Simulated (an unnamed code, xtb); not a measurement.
One start relaxed at several levels (xtb for GFN2-xTB, else the unnamed code in def2-TZVP; correlated levels with the program's default frozen cores; the unnamed code runs restricted): CH6OSi (intended: SMILES CO[SiH3]), every atom displaced at random, sigma 0.10 A.

```xyz
9

C     -0.2401     1.1230    -0.6755
O     -0.7302    -0.1817    -0.5646
Si     0.2075    -1.2114     0.5675
H      1.0661     0.9346    -0.8535
H     -0.4659     1.5660    -1.4911
H     -0.1348     1.6421     0.2161
H      1.3641    -1.1898     0.2642
H     -0.8631    -2.3522     0.6089
H     -0.2035    -0.3304     1.9279
```
Charge 0, spin multiplicity 1.

MP2 started from a stationary point reached with PBE0/def2-TZVP. Bonds are judged by distance (1.2 times the sum of covalent radii, 1.32 for bridging hydrogen, 1.5 where pieces are held stiffly; atoms across a flat four-ring of two O, N, S or halogen bridges, and doubly bridged s-block atoms, are not joined).

| level | first stationary point | lowering from it (kcal/mol) | final structure | point group | C–O bonds (Å) | O–Si bonds (Å) | C–H bonds (Å) | lowest mode (cm⁻¹) | rough cost (core-s, shared machine) |
|---|---|---|---|---|---|---|---|---|---|
| GFN2-xTB | minimum | 0.0 | same bonds | Cs | 1.393 | 1.621 | 1.091 to 1.093 | 103 | - |
| PBE | minimum | 0.0 | same bonds | Cs | 1.425 | 1.661 | 1.099 to 1.104 | 101 | 100 |
| PBE0 | minimum | 0.0 | same bonds | Cs | 1.408 | 1.642 | 1.091 to 1.097 | 99 | 200 |
| MP2 | minimum | 0.0 | same bonds | Cs | 1.421 | 1.650 | 1.089 to 1.094 | 105 | 400 (from a pre-relaxed start) |
